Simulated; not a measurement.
Caution: the restricted solution is unstable towards spin-unrestricted or complex orbitals, so a lower solution exists and this singlet may not be the ground state. This singlet is an excited state, 0.71 eV above the relaxed triplet at the level composite: frozen-core CCSD(T) with HF/cc-pVQZ and the correlation energy extrapolated as X^-3 from cc-pVTZ and cc-pVQZ, plus phaseless AFQMC minus CCSD(T) in cc-pVDZ.

A geometry relaxed with B3LYP-D3(BJ)/def2-TZVP, charge 0, multiplicity 1:

```xyz
4

B     -0.7596     0.0216     0.2068
B      0.7596    -0.0219     0.2661
H     -1.9287     0.0555     0.1614
H      1.9287    -0.0552     0.3115
```

### Question
Write the SMILES of this molecule.

### Answer
`B=B`
